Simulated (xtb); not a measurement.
xtb input:

```bash
xtb mol.xyz --gfn 2 --sp --chrg 0 --uhf 1
```
mol.xyz:
```
6

B     -0.02703457    -0.07509924     0.56928949
F      1.16465345    -0.50045187     0.21108337
C     -1.06947433     0.48527479    -0.44364211
H     -2.09689543     0.38650503    -0.09670412
H     -0.96345684     0.02310764    -1.43067193
H     -0.86951002     1.55830167    -0.55696903
```

### Question
What final total energy does it print?

### Answer
-9.57877 Eh (GFN2-xTB).
